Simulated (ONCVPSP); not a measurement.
# Po (Z = 84) ONCV: all-electron and pseudo phase curves

```json
{
 "Element": "polonium",
 "Generator": "ONCVPSP 4.0.1",
 "Type": "optimised norm-conserving Vanderbilt (ONCV)",
 "Functional": "LDA (Perdew-Wang 92)",
 "Relativity": "scalar-relativistic",
 "Frozen core": "[Xe] 4f14 5d10",
 "Valence charge": "6",
 "Reference configuration": "6s2 6p4",
 "Partial waves": "6s: rc 1.75 bohr, ncon 4, nbas 8, qcut 3.4 1/bohr, local; 6p: rc 2.50 bohr, ncon 3, nbas 6, qcut 4 1/bohr, 3 projectors, debl 1.1 Ha",
 "Local potential": "the s channel",
 "Core correction": "Teter function, fcfact 2.25, rcfact 1.4"
}
```

The phase is arctan(r·R′/R) of the radial function R(r), unwrapped; energies in Ha, scanned from -2 to 5 Ha. A pole is an energy at which the radial function vanishes at the test radius. The pseudo phase is shifted by a multiple of π to meet the all-electron one at the reference energy, and phase errors are pseudo minus all-electron; the curves can meet again beyond the range given. Levels narrower than the energy grid can be missing from the lists of poles.

For each channel, where are the poles, and over which energies does the pseudopotential scatter like the atom?

```tsv
channel	radius (bohr)	reference energy (Ha)	poles, all-electron	poles, pseudo	unbroken range about the reference energy with phases within 0.05 rad	phase error 1 Ha above the reference energy (rad)
s	1.77	-0.63	2.60	2.16	below 2.8	-0.008
p	2.54	-0.21	0.85	0.85	the whole range	+0.000
```

Phases in the p channel:

| E (Ha) | all-electron | pseudo |
| --- | --- | --- |
| -1.98 | 1.272 | 1.272 |
| -1.80 | 1.245 | 1.245 |
| -1.62 | 1.211 | 1.210 |
| -1.44 | 1.164 | 1.164 |
| -1.26 | 1.099 | 1.099 |
| -1.08 | 1.002 | 1.002 |
| -0.90 | 0.842 | 0.841 |
| -0.72 | 0.549 | 0.549 |
| -0.54 | 0.021 | 0.021 |
| -0.36 | -0.605 | -0.605 |
| -0.18 | -1.007 | -1.007 |
| 0.00 | -1.224 | -1.224 |
| 0.18 | -1.350 | -1.350 |
| 0.36 | -1.434 | -1.434 |
| 0.54 | -1.494 | -1.494 |
| 0.72 | -1.541 | -1.541 |
| 0.90 | -1.581 | -1.581 |
| 1.08 | -1.617 | -1.617 |
| 1.26 | -1.652 | -1.652 |
| 1.44 | -1.688 | -1.688 |
| 1.62 | -1.728 | -1.728 |
| 1.80 | -1.776 | -1.776 |
| 1.98 | -1.839 | -1.839 |
| 2.16 | -1.928 | -1.928 |
| 2.34 | -2.071 | -2.071 |
| 2.52 | -2.339 | -2.339 |
| 2.70 | -2.876 | -2.877 |
| 2.88 | -3.594 | -3.596 |
| 3.06 | -4.042 | -4.044 |
| 3.24 | -4.262 | -4.264 |
| 3.42 | -4.384 | -4.386 |
| 3.60 | -4.460 | -4.462 |
| 3.78 | -4.512 | -4.515 |
| 3.96 | -4.551 | -4.553 |
| 4.14 | -4.580 | -4.583 |
| 4.32 | -4.604 | -4.608 |
| 4.50 | -4.625 | -4.628 |
| 4.68 | -4.642 | -4.646 |
| 4.86 | -4.657 | -4.662 |

The ONCVPSP run behind this took 4.1 s on one thread (processor not recorded).
